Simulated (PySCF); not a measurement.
Z-matrix (Å, degrees):
```
Si
H 1 1.4814
H 1 1.4934 2 110.48
Si 1 2.4000 2 128.76 3 -114.12
H 4 1.4842 1 117.10 2 4.97
H 4 1.4890 5 110.28 1 -122.41
Si 4 2.2674 5 114.07 6 -163.64
Si 7 2.2668 4 97.92 5 -157.99
H 8 1.4842 7 114.12 4 157.96
H 8 1.4890 9 110.29 7 -163.72
```
Charge 0, multiplicity 1.

Q: Estimate the total energy, LUMO and HOMO–LUMO gap that PBE0-D3(BJ)/def2-TZVP (PySCF) returns for this input.

A: 
The total energy comes out as -1161.0743 Ha. The LUMO comes out as -2.35 eV and the HOMO–LUMO gap comes out as 3.99 eV.
